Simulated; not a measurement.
Trial structure: C3H8Ge2 (intended: SMILES [GeH3][CH2][C]1=[CH][GeH2]1), positions of C2 and Ge5 exchanged.

```xyz
13

Ge     1.7996    -0.8341     0.6307
C     -2.1204    -0.2107    -0.0509
C     -0.4746     0.4627    -0.4115
C     -1.4536     1.4749    -0.0378
Ge     0.9337     0.1664    -0.7947
H      1.0308    -2.1593     0.8659
H      1.7847     0.0089     1.9312
H      3.2633    -1.1446     0.2271
H      1.4802     1.1174    -0.9613
H      0.9445    -0.4342    -1.7273
H     -1.6561     2.5248     0.1417
H     -3.1292    -0.3242    -1.2221
H     -2.4028    -0.6479     1.4090
```
Charge 0, spin multiplicity 1.

Method: PBE0/def2-TZVP, restricted as run.

After 25 energy evaluations the energy has fallen by 415.1 kcal/mol and it rearranges, SMILES [GeH3][GeH2][C]1=CC1. Against the start: Newly counted as bonds: C2–H12 (1.55 → 1.09 Å), C2–H13 (1.55 → 1.09 Å). The end point (C1): minimum.

Final geometry:
```xyz
13

Ge     2.0192    -1.0350     0.8549
C     -2.2486     0.0545    -0.0601
C     -0.8786     0.6201    -0.3853
C     -1.7882     1.4652    -0.0167
Ge     0.9190     0.2160    -0.9108
H      1.2434    -2.3267     1.1584
H      2.0941    -0.1904     2.1370
H      3.4481    -1.4095     0.4270
H      1.6673     1.5300    -1.1965
H      0.8706    -0.6286    -2.1966
H     -2.0633     2.4853     0.1937
H     -2.8898    -0.2835    -0.8744
H     -2.3932    -0.4972     0.8694
```

Another start of this set ends 5.24 kcal/mol lower at this level ([CH3][GeH2][C]1=[CH][GeH2]1; C1). The multiplicity was held at 1; other spin states were not compared, and one may lie lower. Bonds are judged by distance (1.2 times the sum of covalent radii, 1.32 for bridging hydrogen, 1.5 where pieces are held stiffly; atoms across a flat four-ring of two O, N, S or halogen bridges, and doubly bridged s-block atoms, are not joined).
